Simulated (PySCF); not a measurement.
## Vertical ionisation from total energies

System: Cl2MoO2 (SMILES [O]=[Mo](=[O])([Cl])[Cl]), singlet, at a GFN2-xTB geometry (such geometries of metal compounds can be far from the true shape) (core potentials on Mo). Level: PBE0/def2-SV(P) run with PySCF. Sums are taken with unrounded values, so a last digit can differ.

Total energies at one geometry, open shells unrestricted:

```json
[
 {"state": "charge +0, multiplicity 1", "E (Eh)": "-1138.29148"},
 {"state": "charge +1, multiplicity 2", "E (Eh)": "-1137.84302"},
 {"state": "charge +0, multiplicity 3", "E (Eh)": "-1138.15716"}
]
```

The neutral's highest filled level lies at -9.85 eV.

### Question
Work out the vertical ionisation energy, the singlet-triplet gap and compare with the orbital energy.

### Answer
IP = E(+1) - E(0) = 0.44847 Eh × 27.2114 eV/Eh = 12.20 eV. The triplet lies 0.13432 Eh = 3.66 eV above the singlet. The orbital estimate -ε(HOMO) = 9.85 eV lies 2.35 eV below this method's own energy difference; for the exact functional the two agree, and approximate functionals with little or no exact exchange put the level too high. All are values of this method in this basis, for the states on which the SCF converged; none is measured.
